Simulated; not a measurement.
An input meant for cis-TiCl2(guanMe)2 (C10H24Cl2N6Ti) (charge 0, singlet).

```yaml
crystal:
  periodic: [false, false, false]
  atoms:
    - {symbol: Ti, position_ang: [1.173865, 0.012008, 1.152724]}
    - {symbol: Cl, position_ang: [1.027119, -0.416625, 3.381095]}
    - {symbol: Cl, position_ang: [3.401728, 0.456153, 1.064414]}
    - {symbol: N, position_ang: [-0.883236, 0.387113, 0.965891]}
    - {symbol: C, position_ang: [-2.025775, -0.309281, 0.451682]}
    - {symbol: C, position_ang: [-0.689145, 1.699419, 0.931099]}
    - {symbol: N, position_ang: [-1.688026, 2.641723, 0.930385]}
    - {symbol: C, position_ang: [-2.939998, 2.416455, 1.622518]}
    - {symbol: C, position_ang: [-1.504174, 3.942706, 0.324132]}
    - {symbol: N, position_ang: [0.627773, 1.979492, 0.919805]}
    - {symbol: C, position_ang: [1.217024, 3.178744, 1.472768]}
    - {symbol: H, position_ang: [-2.691563, 0.350776, -0.133337]}
    - {symbol: H, position_ang: [-2.623897, -0.781777, 1.252289]}
    - {symbol: H, position_ang: [-1.692106, -1.124695, -0.215067]}
    - {symbol: H, position_ang: [-2.880312, 1.487519, 2.202772]}
    - {symbol: H, position_ang: [-3.129920, 3.246585, 2.326778]}
    - {symbol: H, position_ang: [-3.799773, 2.354682, 0.930277]}
    - {symbol: H, position_ang: [-0.633023, 3.922312, -0.342005]}
    - {symbol: H, position_ang: [-1.364308, 4.747997, 1.069179]}
    - {symbol: H, position_ang: [-2.392294, 4.191710, -0.283022]}
    - {symbol: H, position_ang: [2.211972, 2.928837, 1.869093]}
    - {symbol: H, position_ang: [1.359311, 3.973953, 0.717919]}
    - {symbol: H, position_ang: [0.610773, 3.594147, 2.298617]}
    - {symbol: N, position_ang: [0.949260, -1.955369, 0.624054]}
    - {symbol: C, position_ang: [1.456620, -3.162398, 1.235497]}
    - {symbol: C, position_ang: [0.965745, -1.693630, -0.696171]}
    - {symbol: N, position_ang: [0.926888, -2.651411, -1.679561]}
    - {symbol: C, position_ang: [0.268813, -3.923951, -1.475143]}
    - {symbol: C, position_ang: [1.598781, -2.461182, -2.948136]}
    - {symbol: N, position_ang: [1.035205, -0.385123, -0.907579]}
    - {symbol: C, position_ang: [0.532364, 0.304677, -2.060949]}
    - {symbol: H, position_ang: [2.226087, -3.648766, 0.609058]}
    - {symbol: H, position_ang: [0.662395, -3.903539, 1.441445]}
    - {symbol: H, position_ang: [1.913064, -2.903930, 2.202212]}
    - {symbol: H, position_ang: [-0.365453, -3.874858, -0.581815]}
    - {symbol: H, position_ang: [-0.378642, -4.146021, -2.341957]}
    - {symbol: H, position_ang: [0.982365, -4.760919, -1.360127]}
    - {symbol: H, position_ang: [2.222538, -1.559986, -2.905326]}
    - {symbol: H, position_ang: [0.891346, -2.369494, -3.792922]}
    - {symbol: H, position_ang: [2.259468, -3.323390, -3.150435]}
    - {symbol: H, position_ang: [-0.058849, 1.178363, -1.735260]}
    - {symbol: H, position_ang: [1.342185, 0.695328, -2.704969]}
    - {symbol: H, position_ang: [-0.122186, -0.334323, -2.681911]}
basis:
  gaussian: {orbitals: def2-mTZVP, fitting: {mean_field: def2-universal-jkfit}}
hamiltonian: {xc: {name: wB97X-D}}
scf: {omitted_lower_state_checks: [starts]}
output: {forces: true}
```

```sh
$ dft run in.yaml --threads 2 --pin off --events-out ev --progress --plain --max-ram 32768MiB --backend cuda --devices 0, --max-vram 18GiB
```

Output, abridged:

```
Error: YAML parse error: error: line 49 column 19: hamiltonian.xc: no functional is named "wB97X-D"; the names, which are not case-sensitive, are SVWN5, SPW92, PBE, PBE0, PBEsol, revPBE, revPBE0, RPBE, rPW86-PBE, HSE06, wPBEh, LC-wPBE, HISS, HF, BLYP, B3LYP, B3LYP5, BHLYP, CAM-B3LYP, r2SCAN, r2SCANh, r2SCAN0, r2SCAN50, B97, wB97, wB97X, wB97X-V, B97M-V, wB97M-V, B2PLYP, B2GP-PLYP, PBE0-DH, PBE-QIDH
47 | basis:
48 |   gaussian: {orbitals: def2-mTZVP, fitting: {mean_field: def2-universal-jkfit}}
49 | hamiltonian: {xc: {name: wB97X-D}}
50 | scf: {omitted_lower_state_checks: [starts]}
51 | output: {forces: true}
```

In this input the method's name isn't one that the program takes here. The input was rejected before any iteration.

Cost: the calculation behind this (43 atoms in its input) lasted 0.05 s of wall time on one NVIDIA H100 GPU, with 2 threads of AMD EPYC 7R13. The host and GPU were shared, so the time is rough. The program was a development build.
